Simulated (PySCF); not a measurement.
C₂H₉GaO, neutral, multiplicity 1.

```xyz
13

Ga    -0.2348     0.2285     0.2373
H     -1.2593    -0.0281     1.4316
C      1.6782     0.5737     0.7117
H      2.0171    -0.0138     1.5819
H      1.8131     1.6370     0.9745
H      2.3545     0.3679    -0.1358
C     -0.9236     0.8186    -1.5317
H     -1.1899     1.8889    -1.4978
H     -1.8292     0.2635    -1.8241
H     -0.1656     0.6898    -2.3212
O      0.0658    -1.9531    -0.1508
H     -0.4948    -2.4454     0.4672
H      0.9773    -2.1737     0.0935
```

The structure is a stationary point at B3LYP-D3(BJ)/def2-SVP. The structure was generated by enumeration; whether it is a known compound was not checked.

Level of theory: PBE/pcSseg-1 (PySCF). Non-relativistic, no solvent.

Problem. Give the absolute GIAO shielding of each atom: isotropic value and principal components (ppm). (An estimate is asked for; the answer gives what the named calculation found.)

Solution. 
```tsv
atom	σ(iso)	σ11	σ22	σ33	span
Ga1	1213.4	1081.9	1256.3	1302.0	220.1
H2	25.7	19.6	22.1	35.5	15.9
C3	183.6	171.0	187.8	192.1	21.1
H4	31.4	27.2	28.7	38.4	11.2
H5	31.3	26.8	28.1	39.0	12.1
H6	31.4	27.5	29.0	37.7	10.2
C7	183.6	172.0	187.0	191.9	19.9
H8	31.5	27.2	28.2	39.1	11.9
H9	31.1	26.6	28.4	38.2	11.5
H10	31.2	26.8	29.0	37.7	10.8
O11	308.0	268.9	306.6	348.4	79.6
H12	29.2	21.0	24.5	42.0	21.0
H13	29.9	21.6	26.8	41.2	19.5
```
